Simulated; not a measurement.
The numbers below are computed, except where a source is named.
Problem. Code: a radial shooting solver on a logarithmic mesh with Libxc functionals. Model: scalar-relativistic Kohn-Sham, LDA (Slater exchange, VWN5 correlation), spin-unpolarised, spherical densities, finite nucleus; Fermi nuclear charge, rms radius of each element as measured or else 0.836 A^(1/3) + 0.57 fm. Response by self-consistent Sternheimer equations with the Hartree and adiabatic LDA kernel, the relativistic mass of each level held fixed and spin-orbit coupling left out. For heavy and open-shell atoms this level of theory can miss by tens of per cent. Rank Cs+, Se2+, Cd, Db, Bk3+ (NIST ground configurations) by static dipole polarisability, largest first.

Solution. Db 80.16, Cd 44.66, Cs+ 16.21, Se2+ 9.209, Bk3+ 8.163 bohr^3.

Run times: 5 timed runs behind this took 0.85 to 7.6 s of wall time each (median 1.2 s), on one thread (processor not recorded).
